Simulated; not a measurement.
`BB(C)[SiH2]F` + `NBF` → `CNBF` + `BB[SiH2]F`  (substitution at a C–B bond)

Isolated molecules relaxed with PBE0-D4/def2-TZVP; ΔE leaves out vibrations. CCSD(T)/CBS adds triple-zeta CCSD(T) − MP2 to the extrapolated MP2 energy (def2 sets, frozen cores). This one scheme is used for every species. DFT in def2-TZVPP. B3LYP here is the variant with VWN-RPA as its local correlation; programs differ in this. Each species was taken in one conformer, which may not be the lowest.

Is it downhill or uphill in electronic energy at CCSD(T)/CBS, and by how much? (An estimate is asked.)

The program gave: Uphill: ΔE = +0.77 eV.

What do these levels give: B3LYP-D4, ωB97M-V, PBE, B3LYP, HF/def2-TZVPP, MP2/def2-TZVPP, CCSD/def2-TZVPP, CCSD(T)/def2-TZVPP, SCS-MP2/def2-QZVPP, HF/CBS(def2), MP2/CBS(def2), CCSD/CBS(def2)? (An estimate is asked.)

The program gave: B3LYP-D4 0.76, ωB97M-V 0.78, PBE 0.78, B3LYP 0.72, HF/def2-TZVPP 0.62, MP2/def2-TZVPP 0.80, CCSD/def2-TZVPP 0.73, CCSD(T)/def2-TZVPP 0.75, SCS-MP2/def2-QZVPP 0.74, HF/CBS(def2) 0.62, MP2/CBS(def2) 0.82, CCSD/CBS(def2) 0.75 eV.

Largest T1 diagnostic among the species: 0.014.

In def2-TZVPP, CCSD(T) changes the Hartree–Fock value by +0.13 eV (the triples alone add +0.02 eV) and MP2 changes it by +0.18 eV. The D4 term adds +0.03 eV with B3LYP and +0.02 eV with PBE0; it sums over pairs of atoms, weighted by their polarisabilities, and B3LYP, whose exchange is more repulsive, gets the larger term.

Wall-clock times of runs on species here (6 to 12 atoms): PBE0-D4/def2-TZVPP single point (4 runs), 0.45 to 3.3 s each on 2 to 4 threads; PBE0-D4/def2-TZVP vibrational analysis (3 runs), 11 s to 1.8 min each on 2 threads. They ran on AMD EPYC 7R13 or Arm Neoverse V1 (where recorded). Some hosts were shared with other jobs. The program was a development build.
